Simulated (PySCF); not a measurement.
**A search over the determinants of CaAt**

Unrestricted PBE0; basis Ca def2-SVP, At def2-SVP with ECP60; scalar-relativistic core potentials; PySCF 2.14. Outer shells of the fragments: Ca 4s2; At 5d10 6s2 6p5.

Followed along the bond (rough minima from three points):

| 2Ms+1 | unpaired | ⟨S²⟩ at the start | R at minimum (Å) | Te (eV) |
| --- | --- | --- | --- | --- |
| 2 | σ ↑ | 0.75 | 2.92 | 0.00 |
| 4 | σ ↑, π ↑↑ | 3.75 | none in the scan | ≤ 4.79 |

Solutions found at the starting distance of 3.015 Å, counted from the lowest of them; the search is not exhaustive and high or unbound solutions are not listed, so other states can lie among these:

| 2Ms+1 | unpaired | term | E (eV) | ⟨S²⟩ | ⟨Lz²⟩ | μ (D) |
| --- | --- | --- | --- | --- | --- | --- |
| 2 | σ ↑ | ²Σ⁺ | 0.00 | 0.75 | 0.00 | -5.04 |
| 2 | π ↑ | ²Π | 1.80 | 0.75 | 1.00 | -5.53 |
| 2 | δ ↑ | ²Δ | 1.98 | 0.75 | 4.00 | -8.87 |
| 4 | σ ↑, π ↑↑ | mixed | 4.95 | 3.75 | 2.01 | 0.00 |
| 4 | σ ↑, π ↑, δ ↑ | mixed | 5.07 | 3.75 | 3.76 | 4.06 |
| 4 | σ ↑, π ↑, δ ↑ | mixed | 5.09 | 3.75 | 5.00 | 2.85 |
| 4 | σ ↑↑, π ↑ | ⁴Π | 5.20 | 3.75 | 1.02 | 6.23 |
| 4 | σ ↑, π ↑↑ | mixed | 5.22 | 3.75 | 2.00 | 5.75 |

A term symbol is given only where ⟨S²⟩ and ⟨Lz²⟩ are close to those of a pure state; real π, δ and φ orbitals otherwise mix terms. A positive dipole means Ca(−)At(+).

Spin–orbit coupling is left out, which matters for elements this heavy, above all for dissociation energies. Counting both spins, an empty level lies below a filled one in some of these solutions, because spin and occupation are held.

The PySCF run behind this (2 atoms in its input) needed 8.3 s on one thread of Arm Neoverse V1. The host was shared with other jobs, which can slow a run.
